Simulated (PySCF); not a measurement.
Species: C2H5GeNO2.
SMILES: `NC(=O)[C](=O)[GeH3]`

Torsions of this conformer, `[NH2:1][C:2](=[O:3])[C:4](=[O:5])[GeH3:6]`: N1–C2–C4–O5 -2°, H–N1–C2–O3 0°, H–N1–C2–O3 180°.

The closed-shell ground state was solved at several levels (PySCF, density fitting, gas phase). The structure is a single GFN2-xTB conformer in the gas phase; no vibrational or solvent corrections. Relativistic effects, spin–orbit coupling among them, are left out although an element past zinc is present.

```tsv
level	basis functions	total energy (Eh)	HOMO (eV)	LUMO (eV)	gap (eV)	dipole (D)
wB97X-D/def2-SVPD	184	-2360.9318	-9.18	-0.71	8.47	2.30
PBE0/pcSseg-1	151	-2360.5937	-7.25	-2.43	4.82	2.38
```

Problem. What might B3LYP/pcJ-1 (pcSseg-1 on Ge) (226 basis functions) give for the same quantities?

Solution. Total energy -2361.2600 Eh, HOMO -7.01 eV, LUMO -2.64 eV, gap 4.37 eV, dipole 2.43 D.

Problem. Over all these levels, which gives the widest orbital gap and which the narrowest?

Solution. wB97X-D/def2-SVPD (range-separated hybrid) has the widest, 8.47 eV, and B3LYP/pcJ-1 (pcSseg-1 on Ge) (global hybrid, 20 % exact exchange) the narrowest, 4.37 eV. Functional and basis both differ between the two, so the spread mixes both effects.

Problem. How far do the dipole and the HOMO energy spread over the levels?

Solution. The dipole runs from 2.30 to 2.43 D (mean 2.37 D) and the HOMO from -9.18 to -7.01 eV.

The pairwise dispersion term of wB97X-D wasn't added to the energies; at a given geometry it leaves orbitals and properties as they are.

Run times: 3 timed runs behind this (inputs of 11 atoms) took 45 to 73 s of wall time each, on one thread of Arm Neoverse N1. Among them: PBE0/pcSseg-1 NMR shielding, 45 s; TDDFT wB97X-D/def2-SVPD, 59 s. Each time covers all that its run computed. The hosts were shared with other jobs.
